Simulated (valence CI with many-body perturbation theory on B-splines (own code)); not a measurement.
# Rn LXXX: calculated level list

Calculated by configuration interaction combined with many-body perturbation theory (CI+MBPT): five valence electrons over a frozen Dirac-Fock core [He], a basis of 11 s, 11 p, 10 d, 8 f, 5 g, 2 h functions for each j, with the one-electron correlation potential Σ1, the two-electron term Σ2, the three-electron term Σ3, Breit, model QED; selected CI, second order for the rest, scaled by the run's own slope (own B-spline code, finite nucleus).

No measured spectrum was set against this ion. As an estimate, large intervals hold to a few tenths of a per cent, small ones and those within an open d or f shell to about a per cent. Among the levels kept, up to 7900 cm⁻¹ of a level comes from second order outside the variational space, and about a tenth of that is noise between levels of different J, which matters for small intervals.

Levels 136 to 180 of 210, with energies above the lowest level, (2s^2 2p1/2^2 2p3/2) J=3/2. "Leading %" is the weight of the configuration and term that name the level; weights of strongly mixed levels are sums over their largest components and can fall short. In the jj column 3d3/2^4 stands for four electrons in 3d with j = 3/2. Lifetimes count E1, E2, E3, M1 and M2 decay at the calculated energies, and are blank where another channel may lead or the interval is too uncertain; long ones can be off by a factor of two.

| No. | Configuration | Term | J | E (Ry) | Leading % | g | Lifetime | Leading jj |
| --- | --- | --- | --- | --- | --- | --- | --- | --- |
| 136 | 2s2 2p2 3d | 2F | 7/2 | 1391.8 | 44 | 1.248 | 183 fs | 2s^2 2p3/2^2 3d5/2 (86 %) |
| 137 | 2s2 2p2 3d | 2P | 1/2 | 1393.2 | 61 | 1.125 | 643 as | 2s^2 2p3/2^2 3d5/2 (96 %) |
| 138 | 2s 2p3 3p | 4P | 3/2 | 1394.2 | 30 | 1.314 | 1.02 fs | 2s 2p1/2 2p3/2^2 3p3/2 (92 %) |
| 139 | 2s 2p3 3p | 4F | 9/2 | 1394.4 | 89 | 1.282 | 45.1 fs | 2s 2p1/2 2p3/2^2 3p3/2 (89 %) |
| 140 | 2s 2p3 3p | 4D | 7/2 | 1394.5 | 62 | 1.277 | 3.12 fs | 2s 2p1/2 2p3/2^2 3p3/2 (95 %) |
| 141 | 2s2 2p2 3d | 2D | 5/2 | 1395.4 | 56 | 1.198 | 296 as | 2s^2 2p3/2^2 3d5/2 (97 %) |
| 142 | 2s2 2p2 3d | 2P | 3/2 | 1395.6 | 39 | 1.210 | 268 as | 2s^2 2p3/2^2 3d5/2 (87 %) |
| 143 | 2s 2p3 3p | 2P | 3/2 | 1396.3 | 53 | 1.406 | 1.14 fs | 2s 2p1/2 2p3/2^2 3p3/2 (96 %) |
| 144 | 2s 2p3 3p | 2D | 5/2 | 1398.0 | 56 | 1.208 | 1.17 fs | 2s 2p1/2 2p3/2^2 3p3/2 (99 %) |
| 145 | 2s2 2p2 3d | 2D | 5/2 | 1398.9 | 64 | 1.181 | 486 as | 2s^2 2p3/2^2 3d5/2 (96 %) |
| 146 | 2s 2p3 3d | 6D° | 3/2 | 1400.3 | 42 | 1.345 | 2.35 fs | 2s 2p1/2 2p3/2^2 3d3/2 (100 %) |
| 147 | 2s 2p3 3d | 6D° | 1/2 | 1400.4 | 49 | 2.249 | 1.43 fs | 2s 2p1/2 2p3/2^2 3d3/2 (100 %) |
| 148 | 2s 2p3 3d | 6D° | 5/2 | 1400.6 | 34 | 1.228 | 1.47 fs | 2s 2p1/2 2p3/2^2 3d3/2 (99 %) |
| 149 | 2s 2p3 3d | 4G° | 7/2 | 1401.2 | 35 | 1.182 | 812 as | 2s 2p1/2 2p3/2^2 3d3/2 (99 %) |
| 150 | 2s 2p3 3p | 4P | 3/2 | 1401.5 | 31 | 1.371 | 2.84 fs | 2s 2p1/2 2p3/2^2 3p3/2 (100 %) |
| 151 | 2s 2p3 3p | 2P | 1/2 | 1402.8 | 74 | 0.685 | 8.90 fs | 2s 2p1/2 2p3/2^2 3p3/2 (99 %) |
| 152 | 2s 2p3 3p | 4P | 5/2 | 1402.8 | 52 | 1.318 | 1.42 fs | 2s 2p1/2 2p3/2^2 3p3/2 (100 %) |
| 153 | 2s 2p3 3p | 2F | 7/2 | 1403.2 | 79 | 1.148 | 1.59 fs | 2s 2p1/2 2p3/2^2 3p3/2 (100 %) |
| 154 | 2s 2p3 3p | 4P | 3/2 | 1403.6 | 37 | 1.343 | 2.71 fs | 2s 2p1/2 2p3/2^2 3p3/2 (100 %) |
| 155 | 2s 2p3 3d | 2G° | 9/2 | 1403.7 | 48 | 1.117 | 28.7 fs | 2s 2p1/2 2p3/2^2 3d3/2 (100 %) |
| 156 | 2s 2p3 3p | 2D | 5/2 | 1403.9 | 48 | 1.219 | 6.03 fs | 2s 2p1/2 2p3/2^2 3p3/2 (98 %) |
| 157 | 2s 2p3 3p | 2D | 3/2 | 1404.6 | 35 | 1.273 | 1.93 fs | 2s 2p1/2 2p3/2^2 3p3/2 (100 %) |
| 158 | 2s 2p3 3d | 4F° | 7/2 | 1404.7 | 39 | 1.213 | 377 as | 2s 2p1/2 2p3/2^2 3d3/2 (99 %) |
| 159 | 2s 2p3 3p | 2P | 1/2 | 1404.8 | 46 | 1.340 | 1.05 fs | 2s 2p1/2 2p3/2^2 3p3/2 (99 %) |
| 160 | 2s 2p3 3p | 2D | 5/2 | 1405.0 | 49 | 1.235 | 6.44 fs | 2s 2p1/2 2p3/2^2 3p3/2 (98 %) |
| 161 | 2s 2p3 3d | 4D° | 5/2 | 1405.1 | 41 | 1.321 | 312 as | 2s 2p1/2 2p3/2^2 3d3/2 (99 %) |
| 162 | 2s 2p3 3d | 4P° | 3/2 | 1405.6 | 44 | 1.598 | 259 as | 2s 2p1/2 2p3/2^2 3d3/2 (100 %) |
| 163 | 2s 2p3 3p | 2P | 1/2 | 1407.3 | 60 | 1.346 | 2.72 fs | 2s 2p1/2 2p3/2^2 3p3/2 (100 %) |
| 164 | 2s 2p3 3p | 2D | 3/2 | 1407.3 | 48 | 1.017 | 2.75 fs | 2s 2p1/2 2p3/2^2 3p3/2 (99 %) |
| 165 | 2s2 2p2 5s | 4P | 1/2 | 1410.0 | 45 | 1.993 | 4.64 fs | 2s^2 2p1/2^2 5s (100 %) |
| 166 | 2s 2p3 3d | 4F° | 3/2 | 1410.1 | 64 | 0.607 | 1.82 fs | 2s 2p1/2 2p3/2^2 3d3/2 (99 %) |
| 167 | 2s 2p3 3d | 4D° | 1/2 | 1411.9 | 75 | 0.417 | 1.37 fs | 2s 2p1/2 2p3/2^2 3d3/2 (94 %) |
| 168 | 2s 2p3 3d | 2F° | 5/2 | 1412.0 | 28 | 0.919 | 2.44 fs | 2s 2p1/2 2p3/2^2 3d3/2 (99 %) |
| 169 | 2s2 2p2 5p | 2P° | 1/2 | 1412.0 | 47 | 0.655 | 6.13 fs | 2s^2 2p1/2^2 5p1/2 (100 %) |
| 170 | 2s 2p3 3d | 2G° | 7/2 | 1412.2 | 72 | 0.928 | 8.34 fs | 2s 2p1/2 2p3/2^2 3d3/2 (98 %) |
| 171 | 2s 2p3 3d | 4D° | 3/2 | 1412.2 | 37 | 0.859 | 1.49 fs | 2s 2p1/2 2p3/2^2 3d3/2 (99 %) |
| 172 | 2s 2p3 3d | 2F° | 5/2 | 1413.1 | 32 | 0.993 | 3.54 fs | 2s 2p1/2 2p3/2^2 3d3/2 (98 %) |
| 173 | 2s 2p3 3d | 2P° | 1/2 | 1413.9 | 44 | 0.951 | 275 as | 2s 2p1/2 2p3/2^2 3d3/2 (94 %) |
| 174 | 2s 2p3 3d | 2F° | 5/2 | 1414.0 | 43 | 1.012 | 291 as | 2s 2p1/2 2p3/2^2 3d3/2 (98 %) |
| 175 | 2s 2p3 3d | 6D° | 9/2 | 1414.2 | 51 | 1.345 | 71.3 fs | 2s 2p1/2 2p3/2^2 3d5/2 (100 %) |
| 176 | 2s 2p3 3d | 2D° | 3/2 | 1414.3 | 29 | 1.156 | 273 as | 2s 2p1/2 2p3/2^2 3d3/2 (98 %) |
| 177 | 2s 2p3 3d | 2D° | 3/2 | 1414.6 | 42 | 1.008 | 297 as | 2s 2p1/2 2p3/2^2 3d3/2 (99 %) |
| 178 | 2s 2p3 3d | 4D° | 7/2 | 1414.7 | 46 | 1.351 | 9.42 fs | 2s 2p1/2 2p3/2^2 3d5/2 (99 %) |
| 179 | 2s 2p3 3d | 2P° | 1/2 | 1415.3 | 40 | 0.768 | 289 as | 2s 2p1/2 2p3/2^2 3d3/2 (96 %) |
| 180 | 2s 2p3 3d | 4D° | 1/2 | 1417.5 | 48 | 0.807 | 426 as | 2s 2p1/2 2p3/2^2 3d5/2 (91 %) |

Where two levels of one J and parity lie close, their mixing, g and order are uncertain.

A run of the calculation behind this needed 2.1 min on one thread of Arm Neoverse V2. The host was shared with other jobs, which can slow a run.
